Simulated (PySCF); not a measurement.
This PySCF input asks for the NMR shieldings of SMILES C(C(C=O)=O)#[C][GeH2][SiH3], C4H6GeO2Si; the geometry comes from GFN2-xTB.

```python
import basis_set_exchange as bse
import numpy as np
from pyscf import gto, dft
from pyscf.prop import nmr

atoms = """
O     2.969522   -0.052223   -1.752008
C     3.384239   -0.516755   -0.730209
C     2.575069   -0.672043    0.560758
O     3.041720   -1.267413    1.506529
C     1.289777   -0.066428    0.499438
C     0.212155    0.479595    0.390478
Ge   -1.517472    1.252362    0.187965
Si   -3.107805   -0.399194   -0.325303
H     4.415138   -0.901800   -0.616405
H    -1.683110    1.999851    1.487353
H    -1.269783    2.340252   -0.825172
H    -2.923755   -0.836304   -1.708115
H    -2.940436   -1.530404    0.585253
H    -4.445937    0.170031   -0.162627
"""
names = dict.fromkeys(["O", "C", "Ge", "Si", "H"], "pcSseg-1")
basis = {el: gto.basis.parse(bse.get_basis(n, elements=[el], fmt="nwchem")) for el, n in names.items()}
mol = gto.M(atom=atoms, basis=basis, charge=0, verbose=0)
mf = dft.RKS(mol, xc="PBE0")
mf.grids.level = 2
mf.grids.alignment = dft.numint.BLKSIZE   # the property module wants whole blocks of grid points
mf.conv_tol = 1e-9
mf.kernel()

calc = nmr.RKS(mf)   # GIAO
C = mf.mo_coeff
Co = C[:, mf.mo_occ > 0]
resp = mf.gen_response(singlet=True, hermi=2)
def vind(x):   # induced exchange potential for any number of trial vectors
    d = np.einsum("pi,xij,qj->xpq", C, 2 * x.reshape(-1, C.shape[1], Co.shape[1]), Co, optimize=True)
    return np.einsum("xpq,pi,qj->xij", resp(d - d.transpose(0, 2, 1)), C, Co, optimize=True).ravel()
mo1, _ = nmr.rhf.solve_mo1(calc, with_cphf=vind)
sigma = calc.kernel(mo1)
for i, s in enumerate(sigma):   # ppm
    w = np.linalg.eigvalsh((s + s.T) / 2)
    print("%2d %-2s iso %8.1f  s11 %8.1f  s22 %8.1f  s33 %8.1f" % (i, mol.atom_pure_symbol(i), w.mean(), *w))
```

**Question.** What does it print?

**Answer.** 
```
 0 O  iso   -385.0  s11  -1047.6  s22   -478.8  s33    371.3
 1 C  iso     -8.2  s11    -99.2  s22      1.8  s33     72.7
 2 C  iso      7.0  s11    -92.8  s22     27.8  s33     86.1
 3 O  iso   -363.1  s11   -935.2  s22   -526.2  s33    372.0
 4 C  iso     77.4  s11    -21.0  s22    -14.1  s33    267.2
 5 C  iso     67.6  s11    -13.0  s22     10.4  s33    205.4
 6 Ge iso   1634.7  s11   1578.5  s22   1638.0  s33   1687.6
 7 Si iso    457.5  s11    450.9  s22    457.0  s33    464.7
 8 H  iso     22.6  s11     21.8  s22     22.6  s33     23.3
 9 H  iso     27.4  s11     20.4  s22     22.6  s33     39.2
10 H  iso     27.3  s11     20.3  s22     22.5  s33     39.2
11 H  iso     27.9  s11     24.0  s22     25.8  s33     33.8
12 H  iso     27.9  s11     24.0  s22     26.1  s33     33.7
13 H  iso     28.0  s11     24.3  s22     25.4  s33     34.4
```

These numbers come from an equivalent density-fitted implementation of the same equations, which agrees with the script to about 0.01 ppm for H and up to a few tenths of a ppm for heavy atoms, so last digits may differ.

Relativistic effects, spin–orbit coupling among them, are left out; they matter for Ge and for the light atoms bonded to it.

Size and cost of the density-fitted run: 197 basis functions, 87 s wall time on 1 thread of an Intel Xeon, shared host; peak memory 0.9 GiB.
